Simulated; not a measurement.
A set of 12 reactions (ligand exchange), with CCSD(T)/CBS values in kJ/mol:

```tsv
reaction	ΔE
`N[Si](O)(O)[TeH]` + H₂S → `O[Si](O)(S)[TeH]` + NH₃	8.6
`C[SiH](F)P` + H–F → `C[SiH](F)F` + PH₃	-137.0
`[NH]=[Nb]([OH])([OH])[F]` + NH₃ → `[NH]=[Nb]([NH2])([OH])[OH]` + H–F	82.5
`[SiH3][Ga]([Cl])[Cl]` + `CNC` → `C[N](C)[Ga]([Cl])[Cl]` + SiH₄	-20.8
`C[Se][SiH](F)Cl` + `[NH2][GeH2][Cl]` → `F[SiH](Cl)[NH][GeH2][Cl]` + `C[SeH]`	-15.5
`C[SiH2][B]([AlH2])[SiH3]` + `N=C=O` → `O=C=[N][AlH2]` + `C[SiH2]B[SiH3]`	-148.8
`F[SiH2][SnH]1[CH2][S]1` + `O[SiH](O)F` → `O[SiH](F)O[SiH2]F` + `[CH2]1[S][SnH2]1`	-96.4
`NB(O)[SiH2]F` + `C[SiH2]N` → `C[SiH2]N[SiH2]F` + `NBO`	-110.9
`FBCF` + `C[SeH]` → `C[Se]BCF` + H–F	45.2
`CB[SiH2]S` + `CNC` → `CN(C)[SiH2]S` + `BC`	-76.0
`OB[SiH3]` + `CC(C)=N` → `CC(C)=N[SiH3]` + `BO`	-50.2
`ClB[SeH]` + `N[SiH3]` → `[SiH3]NB[SeH]` + HCl	-33.1
```

Isolated molecules relaxed with PBE0-D4/def2-TZVP; ΔE leaves out vibrations. CCSD(T)/CBS is the MP2 limit (def2-TZVPP, def2-QZVPP) plus CCSD(T) − MP2 in def2-TZVPP, frozen cores. This one scheme is used for every species. Functionals use def2-TZVPP. B3LYP here is the variant with VWN-RPA as its local correlation; programs differ in this. def2 core potentials past Kr. For Ga, Ge, Nb, Se, Sn, Te outer-core shells are correlated without core-valence functions, which leaves a few kJ/mol of doubt a bond. Scalar relativity is left out up to krypton. One conformer a species, not always the lowest.

Problem. Give the mean, mean absolute and largest difference (level minus CCSD(T)/CBS, kJ/mol) for: PBE-D4, PBE0-D4, ωB97X-V, ωB97M-V, r2SCAN, B3LYP, CCSD/def2-TZVPP, CCSD(T)/def2-TZVPP, HF/def2-QZVPP, MP2/def2-QZVPP, SCS-MP2/def2-QZVPP, HF/CBS(def2), MP2/CBS(def2), CCSD/CBS(def2). (An estimate is asked.)

Solution. The program gave:
| level | mean | mean absolute | largest |
| --- | --- | --- | --- |
| PBE-D4 | 12.3 | 13.8 | 23.2 |
| PBE0-D4 | 8.2 | 9.1 | 17.2 |
| ωB97X-V | 3.2 | 5.4 | 16.4 |
| ωB97M-V | 1.4 | 4.9 | 15.1 |
| r2SCAN | 5.9 | 6.8 | 18.9 |
| B3LYP | 5.3 | 9.0 | 23.8 |
| CCSD/def2-TZVPP | -1.3 | 5.4 | 11.0 |
| CCSD(T)/def2-TZVPP | -0.8 | 3.1 | -5.9 |
| HF/def2-QZVPP | -5.2 | 19.3 | 42.6 |
| MP2/def2-QZVPP | -4.7 | 5.1 | -10.7 |
| SCS-MP2/def2-QZVPP | -4.4 | 6.4 | -12.4 |
| HF/CBS(def2) | -5.3 | 19.5 | 42.8 |
| MP2/CBS(def2) | -4.1 | 6.0 | -11.2 |
| CCSD/CBS(def2) | -0.4 | 2.7 | 5.7 |

The largest T1 diagnostic in the set is 0.021, for `[NH]=[Nb]([OH])([OH])[F]` (customary mark 0.02).

CCSD(T)/CBS is a level of theory with its own doubt, and the functionals carry their triple-zeta basis error, so these figures describe this set and don't rank the functionals.

Wall times of runs on species here (2 to 15 atoms): PBE-D4/def2-TZVPP single point (43 runs), 0.2 to 7 s each on 2 to 4 threads, plus one NVIDIA H100 GPU for one of the runs; wB97X-V/def2-TZVPP single point (43 runs), 0.4 to 17 s each on 2 to 4 threads, plus one NVIDIA H100 GPU for one of the runs; MP2/def2-QZVPP single point (30 runs), 6.5 to 62 s each on 2 to 4 threads, plus one NVIDIA H100 GPU for one of the runs; PBE0-D4/def2-TZVP vibrational analysis (34 runs), 1.2 s to 5.1 min each on 2 to 4 threads, plus one NVIDIA H100 GPU for one of the runs. They ran on various AMD EPYC, Arm Neoverse and Intel Xeon processors (where recorded). Some hosts and some GPUs were shared, and the program was a development build.
